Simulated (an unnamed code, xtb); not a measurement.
## Isomers of C7H6S2 in order of energy

4 gas-phase structures of C7H6S2, from a drawn sample of its isomers (lower ones may exist). Each was relaxed with GFN2-xTB; where two conformers were screened, the lower at r2SCAN-D4/def2-SVP//GFN2-xTB is listed:

A. `C#Cc1ccc(CS)s1`, a singlet
B. `SC1=C(S)C2=C(C=C1)C2`, a singlet
C. `C#Cc1csc(S)c1C`, a singlet
D. `C=CC1=CC(=S)C=CS1`, a singlet

**Question.** Estimate their order in r2SCAN-D4/def2-SVP//GFN2-xTB energy at these geometries, lowest first.

**Answer.** Calculated order at r2SCAN-D4/def2-SVP//GFN2-xTB: D (0.000), C (0.994), A (1.075), B (1.333) eV.

Energies above the lowest of each column, in eV; the last columns are at r2SCAN-D4/def2-SVP geometries and were run for some of them only (a dash: not run or not comparable):

| structure | GFN2-xTB | HF/STO-3G | r2SCAN-D4/def2-SVP//GFN2-xTB | r2SCAN-D4/def2-SVP | CCSD(T)/def2-SVP + ΔMP2/def2-TZVPP |
| --- | --- | --- | --- | --- | --- |
| D | 0.000 | 0.415 | 0.000 | 0.000 | 0.000 |
| C | 0.483 | 0.000 | 0.994 | 0.912 | 0.607 |
| A | 0.587 | 0.260 | 1.075 | – | – |
| B | 0.941 | 1.240 | 1.333 | – | – |

CCSD(T)/def2-SVP + ΔMP2/def2-TZVPP puts D lowest of those it was run on; HF/STO-3G picks C. Some further structures that were screened fall inside this span and aren't listed. Flexible structures stand in one conformer each, not always the lowest. Frequencies (GFN2-xTB) were run for C, D alone. ΔMP2 is the change of the MP2 energy from the smaller to the larger basis.

Over these structures GFN2-xTB departs from r2SCAN-D4/def2-SVP//GFN2-xTB by 0.174 eV on average once a common shift is removed. The r2SCAN-D4/def2-SVP//GFN2-xTB energy: about 2.8 s on a shared host (unnamed code, xtb 6.7.1).

Hardware used for the timed runs behind this: 4 threads of Arm Neoverse V1. The machines were shared, and the unnamed code was a development build.
